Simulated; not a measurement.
Reaction (substitution at a C–Ge bond): `C[O][GeH]([CH3])[SeH]` + `C[S][Hf]([OH])([F])[Cl]` → `C[O][Hf]([F])([Cl])[S]C` + `C[O][GeH2][SeH]`

Isolated molecules relaxed with PBE0-D4/def2-TZVP; ΔE leaves out vibrations. CBS: MP2 limit from def2 TZ/QZ plus the TZ coupled-cluster correction, frozen cores. DFT in def2-TZVPP. B3LYP here is the variant with VWN-RPA as its local correlation; programs differ in this. Elements past krypton have def2 core potentials. For Ge, Hf, Se outer-core shells are correlated without core-valence functions, which leaves a few kJ/mol of doubt a bond. Scalar relativity is left out up to krypton. One conformer a species, not always the lowest.

```
             level  ΔE (kcal/mol)  difference from CCSD(T)/CBS
            PBE-D4           18.4                         -1.9
         r2SCAN-D4           19.0                         -1.3
           PBE0-D4           19.0                         -1.3
          B3LYP-D4           18.0                         -2.3
           ωB97X-V           18.3                         -2.0
           ωB97M-V           19.4                         -0.9
            B2PLYP           18.2                         -2.1
               PBE           17.9                         -2.4
            r2SCAN           18.9                         -1.4
              PBE0           18.5                         -1.8
             B3LYP           17.1                         -3.2
     HF/def2-TZVPP           16.3                         -4.0
    MP2/def2-TZVPP           20.6                          0.3
SCS-MP2/def2-TZVPP           18.8                         -1.5
   CCSD/def2-TZVPP           18.9                         -1.4
CCSD(T)/def2-TZVPP           19.0                         -1.3
     HF/def2-QZVPP           16.0                         -4.3
    MP2/def2-QZVPP           21.3                          1.0
SCS-MP2/def2-QZVPP           19.5                         -0.8
      HF/CBS(def2)           16.0                         -4.3
     MP2/CBS(def2)           21.9                          1.6
    CCSD/CBS(def2)           20.2                         -0.1
       CCSD(T)/CBS           20.3                            0
```

Largest T1 diagnostic among the species: 0.015.

The D4 term adds +1.0 kcal/mol with B3LYP and +0.5 kcal/mol with PBE0; it sums over pairs of atoms, weighted by their polarisabilities, and B3LYP, whose exchange is more repulsive, gets the larger term. In def2-TZVPP, CCSD(T) changes the Hartree–Fock value by +2.7 kcal/mol (the triples alone add +0.1 kcal/mol) and MP2 changes it by +4.4 kcal/mol.

CCSD(T)/CBS has its own doubt, a few kJ/mol and more with outer-core shells, so smaller differences from it don't rank the levels.

Wall-clock times of runs on species here (10 to 13 atoms): PBE-D4/def2-TZVPP single point (4 runs), 2.6 to 12 s each on 2 threads, plus one NVIDIA H100 GPU for 3 of the runs; PBE0-D4/def2-TZVPP single point (4 runs), 2.1 to 15 s each on 2 threads, plus one NVIDIA H100 GPU for 3 of the runs; B3LYP-D4/def2-TZVPP single point (4 runs), 2.7 to 13 s each on 2 threads, plus one NVIDIA H100 GPU for 3 of the runs; MP2/def2-QZVPP single point (4 runs), 3.3 to 16 s each on one NVIDIA H100 GPU, with 2 threads; CCSD(T)/def2-TZVPP single point (4 runs), 6 to 41 s each on one NVIDIA H100 GPU, with 2 threads; PBE0-D4/def2-TZVP relaxation (4 runs), 29 s to 2.6 min each on one NVIDIA H100 GPU, with 2 threads. The processor was AMD EPYC 7R13 (where recorded). Some hosts and some GPUs were shared, so the times are rough. The program was a development build.
